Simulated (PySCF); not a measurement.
**Computed vibrations of [Tl(OCH3)2]−**

[Tl(OCH3)2]− (singlet). PySCF 2.14.0, RKS B3LYP, Tl def2-SVP with ECP60, O def2-SVP, C def2-SVP, H def2-SVP; non-relativistic Hamiltonian with scalar-relativistic core potentials where named; density fitting; no spin-orbit coupling. Central differences of gradients.

```xyz
11

Tl    0.0000    0.0000   -0.4969
O     1.7680    0.0000    0.9393
C     1.8778    0.0000    2.2962
H     2.9506    0.0000    2.6460
H     1.4201    0.8861    2.8159
H     1.4201   -0.8861    2.8159
O    -1.7680    0.0000    0.9393
C    -1.8778    0.0000    2.2962
H    -2.9506    0.0000    2.6460
H    -1.4201   -0.8861    2.8159
H    -1.4201    0.8861    2.8159
```

Run from Python with OMP_NUM_THREADS=2. Where DIIS fails, smearing, a level shift and second-order steps follow.
It took 100 s on 2 threads of Arm Neoverse V1, with other jobs on the host.

Task: What are the harmonic wavenumbers and infrared intensities?

Result: Modes are labelled in C2v; negative numbers are unstable modes, those under 60 cm⁻¹ near the noise; a finer grid moves soft modes by up to 10 cm⁻¹.
| cm⁻¹ | km/mol | symmetry |
| --- | --- | --- |
| -100 | – | a2 |
| 20 | 0.0 | a2 |
| 48 | 0.1 | b2 |
| 82 | 0.8 | a1 |
| 98 | 19.0 | b2 |
| 115 | 0.0 | b1 |
| 188 | 20.9 | a1 |
| 310 | 126.4 | b1 |
| 333 | 61.6 | a1 |
| 1148 | 150.6 | b1 |
| 1176 | 475.6 | a1 |
| 1181 | 0.0 | a2 |
| 1181 | 1.1 | b2 |
| 1188 | 2.4 | b1 |
| 1191 | 113.5 | a1 |
| 1445 | 0.0 | a2 |
| 1450 | 24.5 | b1 |
| 1455 | 8.7 | b2 |
| 1460 | 2.1 | a1 |
| 1479 | 67.4 | b1 |
| 1496 | 321.1 | a1 |
| 2751 | 788.8 | b1 |
| 2756 | 209.0 | a1 |
| 2783 | 0.1 | b1 |
| 2784 | 0.0 | a2 |
| 2803 | 437.7 | b2 |
| 2805 | 643.5 | a1 |

Task: Is this a minimum?

Result: No: 1 unstable; the lowest moves the atoms so:
```
Tl   0.00  0.00  0.00
O    0.00  0.02  0.00
C    0.00  0.03  0.00
H    0.00 -0.38  0.00
H    0.35  0.23 -0.04
H   -0.35  0.23  0.04
O    0.00 -0.02  0.00
C    0.00 -0.03  0.00
H    0.00  0.38  0.00
H   -0.35 -0.23 -0.04
H    0.35 -0.23  0.04
```
